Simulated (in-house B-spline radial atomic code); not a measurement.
Orbital energies and mean radii along the 87-electron series, configuration 1s2 2s2 2p6 3s2 3p6 3d10 4s2 4p6 4d10 4f14 5s2 5p6 5d10 5f5/2(5) 6s2 6p1/2(2). The effective charge is n√(-2ε), a non-relativistic measure. Computed with a B-spline radial code for spherical atoms: Dirac-Hartree-Fock, jj configuration that fills j = l - 1/2 first, finite nuclei.

```
  ion    Z  energy of 5f5/2 (Eh)  mean radius of 5f5/2 (bohr)  energy of 5s1/2 (Eh)  mean radius of 5s1/2 (bohr)  energy of 5d5/2 (Eh)  mean radius of 5d5/2 (bohr)  energy of 5p1/2 (Eh)  mean radius of 5p1/2 (bohr)  effective charge of 5f5/2
 Cm9+   96               -4.9884                       1.0278               -19.619                      0.61688               -9.3206                      0.80446               -16.909                      0.63879                     15.793
Bk10+   97               -5.8749                      0.97835                -21.17                      0.60384               -10.397                      0.78403                -18.38                      0.62427                     17.139
Cf11+   98                     ?                            ?                     ?                            ?                     ?                            ?                     ?                            ?                          ?
Es12+   99                     ?                            ?                     ?                            ?                     ?                            ?                     ?                            ?                          ?
Fm13+  100               -8.8331                      0.86237               -26.226                      0.56714               -13.918                      0.72868               -23.187                      0.58365                     21.016
```

(1) Fill in the row of Cf11+.

(2) Fill in the row of Es12+.

(3) How does the screening of 5f5/2 change?

## Answers

(1) energy of 5f5/2 (Eh): -6.8121; mean radius of 5f5/2 (bohr): 0.93508; energy of 5s1/2 (Eh): -22.789; mean radius of 5s1/2 (bohr): 0.59121; energy of 5d5/2 (Eh): -11.522; mean radius of 5d5/2 (bohr): 0.76464; energy of 5p1/2 (Eh): -19.917; mean radius of 5p1/2 (bohr): 0.61025; effective charge of 5f5/2: 18.455.

(2) energy of 5f5/2 (Eh): -7.7985; mean radius of 5f5/2 (bohr): 0.89674; energy of 5s1/2 (Eh): -24.474; mean radius of 5s1/2 (bohr): 0.57899; energy of 5d5/2 (Eh): -12.696; mean radius of 5d5/2 (bohr): 0.74621; energy of 5p1/2 (Eh): -21.519; mean radius of 5p1/2 (bohr): 0.59672; effective charge of 5f5/2: 19.747.

(3) Z less the effective charge goes from 80.21 at Z = 96 to 78.98 at Z = 100.

Time and hardware: 5 timed runs behind this needed 1 to 1.8 s of wall time each (median 1.2 s), on one thread (processor not recorded).
